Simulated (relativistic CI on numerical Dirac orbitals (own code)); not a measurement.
Inner-shell lines of Tm47+

Computed by Dirac-Coulomb-Breit CI, separate exchange-only KLI orbitals for each configuration, QED by a radiative potential, unscaled Slater integrals (own radial code, finite nucleus).

CI space (outside the closed core 1s2 2p6 3s2 3p6): 2s²3d⁴, 2s3d⁴4p. Levels of other configurations are missing.

The table holds the strongest lines. The upper levels have an inner-shell vacancy. Auger decay, open to those above the ionisation limit, is not computed, and radiative decays to configurations outside the model are missing too. Absolute energies can be off by a few tenths of a per cent, so close lines can change order. LS names give the leading component, which can be well under half, for lower levels too. Brackets number the levels in order of energy.

```csv
E (eV),Upper,Lower,A (s⁻¹),gA (s⁻¹)
10548.7,2s3d⁴4p ⁵I°5 [57],2s²3d⁴ ³H4 [8],6.25e+13,6.87e+14
10548.9,2s3d⁴4p ³G°5 [41],2s²3d⁴ ³F4 [3],7.65e+13,8.42e+14
10549.7,2s3d⁴4p ⁵I°6 [63],2s²3d⁴ ³H5 [10],6.44e+13,8.37e+14
10551.4,2s3d⁴4p ³G°5 [96],2s²3d⁴ ³F4 [17],7.30e+13,8.03e+14
10551.6,2s3d⁴4p ³I°7 [65],2s²3d⁴ ¹I6 [11],7.83e+13,1.17e+15
10552.9,2s3d⁴4p ³H°6 [136],2s²3d⁴ ³G5 [22],6.31e+13,8.21e+14
10554.9,2s3d⁴4p ⁵F°5 [129],2s²3d⁴ ⁵D4 [19],6.37e+13,7.01e+14
10555.7,2s3d⁴4p ³I°7 [143],2s²3d⁴ ³H6 [24],7.76e+13,1.16e+15
10558.5,2s3d⁴4p ³H°5 [186],2s²3d⁴ ¹G4 [29],6.42e+13,7.06e+14
10560.4,2s3d⁴4p ³G°5 [266],2s²3d⁴ ³F4 [32],7.52e+13,8.27e+14
10567.8,2s3d⁴4p ¹H°5 [86],2s²3d⁴ ¹I6 [11],5.64e+13,6.21e+14
10572.6,2s3d⁴4p ³F°4 [159],2s²3d⁴ ³G5 [22],6.89e+13,6.20e+14
10639.1,2s3d⁴4p ³H°5 [189],2s²3d⁴ ³H5 [10],5.67e+13,6.24e+14
10640.0,2s3d⁴4p ³I°7 [296],2s²3d⁴ ³H6 [24],4.63e+13,6.94e+14
10640.4,2s3d⁴4p ³H°6 [196],2s²3d⁴ ¹I6 [11],7.69e+13,1.00e+15
10641.4,2s3d⁴4p ³G°3 [115],2s²3d⁴ ³F4 [3],9.92e+13,6.95e+14
10641.4,2s3d⁴4p ³F°4 [299],2s²3d⁴ ³G5 [22],8.46e+13,7.61e+14
10641.8,2s3d⁴4p ³G°5 [300],2s²3d⁴ ³G5 [22],6.48e+13,7.13e+14
10642.1,2s3d⁴4p ³G°5 [203],2s²3d⁴ ¹I6 [11],9.82e+13,1.08e+15
10643.4,2s3d⁴4p ³H°6 [302],2s²3d⁴ ³H6 [24],7.96e+13,1.03e+15
10646.0,2s3d⁴4p ³G°5 [305],2s²3d⁴ ³H6 [24],8.34e+13,9.18e+14
10646.1,2s3d⁴4p ³F°4 [379],2s²3d⁴ ³F4 [32],7.30e+13,6.57e+14
10646.8,2s3d⁴4p ³G°5 [355],2s²3d⁴ ¹G4 [29],6.30e+13,6.93e+14
10646.9,2s3d⁴4p ³D°3 [380],2s²3d⁴ ³F4 [32],9.83e+13,6.88e+14
10647.4,2s3d⁴4p ³G°5 [121],2s²3d⁴ ³F4 [3],6.11e+13,6.72e+14
10649.2,2s3d⁴4p ³H°5 [243],2s²3d⁴ ³G4 [13],8.16e+13,8.97e+14
10651.0,2s3d⁴4p ³G°4 [359],2s²3d⁴ ³F3 [28],7.06e+13,6.35e+14
10651.2,2s3d⁴4p ³I°7 [232],2s²3d⁴ ¹I6 [11],8.67e+13,1.30e+15
10651.9,2s3d⁴4p ³G°5 [270],2s²3d⁴ ³F4 [17],7.68e+13,8.45e+14
10652.9,2s3d⁴4p ³H°6 [229],2s²3d⁴ ³H5 [10],6.62e+13,8.60e+14
10653.5,2s3d⁴4p ³H°6 [321],2s²3d⁴ ³G5 [22],5.76e+13,7.48e+14
10654.6,2s3d⁴4p ³G°5 [368],2s²3d⁴ ¹G4 [29],6.25e+13,6.87e+14
10654.7,2s3d⁴4p ⁵F°5 [308],2s²3d⁴ ⁵D4 [19],7.25e+13,7.98e+14
10655.9,2s3d⁴4p ³I°7 [326],2s²3d⁴ ³H6 [24],8.40e+13,1.26e+15
10658.0,2s3d⁴4p ³G°5 [381],2s²3d⁴ ³F4 [32],8.10e+13,8.91e+14
```

The calculation behind this took 1.2 s of wall time on one thread (processor not recorded).
